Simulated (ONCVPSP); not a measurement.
How hard is this U ONCV potential?

ONCVPSP 4.0.1 input, shortened (lines: element, Z, core and valence counts, functional; n l f; lmax; l rc ep ncon nbas qcut; lloc lpopt rc5 dvloc0; l nproj debl; icmod fcfact rcfact), LDA (Perdew-Wang 92), scalar-relativistic:

```
  U 92.00   12    6  -001012      upf
    1    0    2.00
    2    0    2.00
    2    1    6.00
    3    0    2.00
    3    1    6.00
    3    2   10.00
    4    0    2.00
    4    1    6.00
    4    2   10.00
    4    3   14.00
    5    0    2.00
    5    1    6.00
    5    2   10.00
    5    3    2.50
    6    0    2.00
    6    1    6.00
    6    2    1.50
    7    0    2.00
    3
    0    3.04    0.00    4    8    5.50
    1    3.10    0.00    4    9    5.70
    2    1.78    0.00    4    8   12.20
    3    1.44    0.00    4    9    9.30
    4    5    1.20    0.00
    0    2    2.10
    1    2    1.30
    2    3    2.30
    3    3    0.60
    1    0.55    0.00
```

**Question.** For each optimised wave give the share of its norm inside rc, the residual kinetic energy above qcut (Ha) and the cutoffs (Ha) for errors of 10, 1, 0.1 and 0.01 mHa per electron.

**Answer.**

```
         wave  norm inside rc  residual KE  10 mHa  1 mHa  0.1 mHa  0.01 mHa
           6s           0.996      2.7e-09     2.6    6.8      9.0      10.6
           7s           0.253      5.9e-09     2.5    7.2      9.6      11.3
           6p           0.968      1.2e-09     3.7    4.9      6.1      10.3
p projector 2           0.153      4.8e-09     3.3    4.5      9.3      11.6
           5d           0.991      3.9e-09    32.3   38.8     44.2      48.5
           6d           0.114      2.6e-10    27.1   35.5     42.6      48.9
d projector 3           0.107      1.1e-10    29.8   38.4     45.6      51.9
           5f           0.594      4.3e-04    34.4   41.1    105.0     168.7
f projector 2           0.053      6.3e-05    27.9   36.0     42.4      64.8
f projector 3           0.056      1.3e-04    29.9   37.8     44.1      66.0
```

The occupied waves need 41 Ha and 105 Ha for 1 and 0.1 mHa. Note: ghosts flagged at negative energy: s at -171.7 eV, p at -38.5 eV, f at -767.2 eV; no localised positive-energy state flagged. A true bound ghost makes a file unfit for plane-wave use.

The ONCVPSP run behind this needed 13 s (wall time) on one thread (processor not recorded).
